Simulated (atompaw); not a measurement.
**Pseudopotential generation for actinium (Ac): PAW (atompaw), PBEsol, scalar-relativistic.**

The input file (atompaw 4.2.0.5):

```
Ac 89
GGA-PBESOL scalarrelativistic loggrid 2001 logderivrange -5 5 251
7 7 6 4 0 0
7 1 0
6 2 1
0 0 0
c
c
c
c
c
v
v
c
c
c
c
v
v
c
c
c
v
c
3
3.00 2.55 2.85 2.10
n
n
y
0.3
n
y
0.05
n
custom polynom vanderbiltortho besselshape
bessel
2.75
2.30
2.25
3.00
3.00
3.00
3.00
PWSCFOUT
UPFDX 0.0125d0 UPFXMIN -7.d0 UPFZMESH 89.d0
END
```

Command:

```bash
atompaw < Ac.input > Ac.log
```

Output (summary file):

```
Completed calculations for Ac (AE)

 Exchange-correlation type: GGA, Perdew-Burke-Ernzerhof modified (PBEsol)

 Radial integration grid is logarithmic
 r0 =   7.7773785E-05 h =   6.9218669E-03   n =      2001 rmax =   8.0000000E+01

 Scalar relativistic calculation

 AEatom converged in  51 iterations
   nz     =  89.00
   delta  =       4.146931921684E-14

 All Electron Orbital energies:
  n  l      occupancy      energy
  1  0      2.0000000E+00 -7.8709398E+03
  2  0      2.0000000E+00 -1.4530496E+03
  3  0      2.0000000E+00 -3.6232982E+02
  4  0      2.0000000E+00 -9.0000160E+01
  5  0      2.0000000E+00 -1.9312186E+01
  6  0      2.0000000E+00 -2.9875619E+00
  7  0      2.0000000E+00 -2.9211166E-01
  2  1      6.0000000E+00 -1.2197390E+03
  3  1      6.0000000E+00 -2.9702817E+02
  4  1      6.0000000E+00 -6.8651299E+01
  5  1      6.0000000E+00 -1.2866783E+01
  6  1      6.0000000E+00 -1.4802344E+00
  7  1      0.0000000E+00 -8.5585828E-02
  3  2      1.0000000E+01 -2.3760717E+02
  4  2      1.0000000E+01 -4.6232724E+01
  5  2      1.0000000E+01 -5.8872521E+00
  6  2      1.0000000E+00 -1.6684126E-01
  4  3      1.4000000E+01 -2.2107463E+01

 Total energy
   Total                    :   -51394.88885907258373

 ---
 Completed calculations for Ac (SC)

 Exchange-correlation type: GGA, Perdew-Burke-Ernzerhof modified (PBEsol)

 Radial integration grid is logarithmic
 r0 =   7.7773785E-05 h =   6.9218669E-03   n =      2001 rmax =   8.0000000E+01

 Scalar relativistic calculation

 SCatom converged in   4 iterations
   nz     =  89.00
   delta  =       1.598236903971E-14

 Valence Electron Orbital energies:
  n  l      occupancy      energy
   6  0      2.0000000E+00 -2.9875619E+00
   7  0      2.0000000E+00 -2.9211166E-01
   6  1      6.0000000E+00 -1.4802344E+00
   7  1      0.0000000E+00 -8.5585828E-02
   6  2      1.0000000E+00 -1.6684126E-01

 Total energy
   Total                    :   -51394.88885904281778
   Valence                  :     -924.63836621965288

 PAW parameters:
       lmax =            3
         rc =    3.0072825035512536
        irc =         1527
   rc_shape =    2.5646690553630349
    rc_vloc =    2.8650405286432936
    rc_core =    2.1127928313805309
   Vloc: truncated form - Vps(r)=A.sin(qr)/r for r<rc
   Projector type: polynomial pseudization + Vanderbilt ortho.
   Bessel compensation charge shape zeroed at   2.5647E+00

 Number of basis functions     7
 No.   n  nodes  l      Energy         Cp coeff         Occ
  1    6    5    0   -0.2987562E+01 -0.6275045E+00  0.2000000E+01
  2    7    6    0   -0.2921117E+00 -0.4433077E+02  0.2000000E+01
  3    6    4    1   -0.1480234E+01  0.4773181E+01  0.6000000E+01
  4    7    5    1   -0.8558583E-01  0.1659910E+03  0.0000000E+00
  5    6    3    2   -0.1668413E+00  0.1700596E+04  0.1000000E+01
  6  999    4    2    0.3000000E+00  0.2079847E+03  0.0000000E+00
  7  999    1    3    0.5000000E-01 -0.1843147E+00  0.0000000E+00

 Eigenvalues of overlap operator (in the basis of projectors):
    1        3.42589585E-01
    2        3.97389894E-01
    3        8.25275191E-01
    4        1.74365645E+00
    5        9.64499943E+00
    6        3.06952154E+02
    7        7.62216935E+02

 Orbital leakage outside PAW augmentation regions
   orb  is_core?  %out_of_sphere
   1 0    T           0.00
   2 0    T           0.00
   3 0    T           0.00
   4 0    T           0.00
   5 0    T           0.00
   6 0    F           1.22
   7 0    F          83.75
   2 1    T           0.00
   3 1    T          -0.00
   4 1    T          -0.00
   5 1    T           0.00
   6 1    F           7.41
   7 1    F          95.85
   3 2    T           0.00
   4 2    T           0.00
   5 2    T           0.01
   6 2    F          57.63
   4 3    T           0.00

 Summary of PAW energies
   Total valence energy     :   -924.63836102462949
   Smooth energy            :     50.25701377141338
   One center               :   -974.89537479604292
   Smooth kinetic           :     16.15942153579611
   Vloc energy              :     26.87264094973801
   Smooth exch-corr         :    -11.76010005277064
   One-center xc            :   -865.03192276682671
```

The run took about 35 s on one core of a shared server CPU.
